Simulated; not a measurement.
Question: Excited configurations of Pu L: one electron is placed in a higher orbital outside [Kr] 4d8. The ground configuration is [Kr] 4d9. All-electron calculation, Dirac Kohn-Sham, PBE, spin-unpolarised, spherical densities, finite nucleus; open shells fill j = l - 1/2 first; Fermi nuclear charge, rms radius 5.8948 fm. Program: a radial shooting solver on a logarithmic mesh with Libxc functionals. Excitation = E - E(ground); binding = E(ion) - E, where the ion is the core of charge +50; n* = 50/sqrt(2 binding) in atomic units. These energies are relativistic, and a one-electron ion of charge +50 with no core already has n* below n in this formula (Dirac formula, point nucleus: 5s1/2 4.941, 5d3/2 4.976, 5f5/2 4.988, 6s1/2 5.939, 6p1/2 5.939, 6d3/2 5.975, 6f5/2 5.986, 7s1/2 6.938, 7p1/2 6.938, 7d3/2 6.974, 7f5/2 6.985). The quantum defect is therefore taken as that value minus n*, so that it holds no relativistic shift of the bare ion.

outer orbital  excitation (eV)  binding (eV)     n*  quantum defect  eigenvalue (eV)  <r> (bohr)
5s1/2                   815.14        2034.5  4.089           0.852          -2011.8      0.5071
5d3/2                   1140.6        1709.0  4.461           0.515          -1688.0      0.5446
5f5/2                   1301.4        1548.2  4.687           0.301          -1526.9      0.5405
6p1/2                   1581.8        1267.8  5.180           0.760          -1255.4      0.7910
6d3/2                   1713.9        1135.8  5.473           0.502          -1124.4      0.8454
6f5/2                   1799.4        1050.2  5.691           0.295          -1038.8      0.8543
7s1/2                   1934.8        914.82  6.098           0.841          -906.15       1.119
7p1/2                   1959.2        890.40  6.181           0.758          -881.81       1.131
7d3/2                   2038.2        811.38  6.475           0.499          -803.31       1.203
7f5/2                   2089.3        760.31  6.689           0.296          -752.34       1.224

Estimate the row for 6s1/2.

Answer: excitation (eV) 1540.9; binding (eV) 1308.7; n* 5.098; quantum defect 0.841; eigenvalue (eV) -1296.2; <r> (bohr) 0.7843. The Delta-SCF ionisation energy is 2849.6 eV (NIST Atomic Spectra Database: 2844 eV, theoretical). Self-interaction in the functional shifts the binding energies and quantum defects, so they are the method's values and not measured ones. Spin polarisation and multiplet splitting are left out, so open shells lie too high by an amount that depends on their filling.

Beside tabulated values, note that spin-unpolarised runs miss the spin-polarisation part of the exchange energy of open shells.

Time and hardware: 13 timed runs behind this needed 0.09 to 0.11 s of wall time each (median 0.1 s), on one thread (processor not recorded).
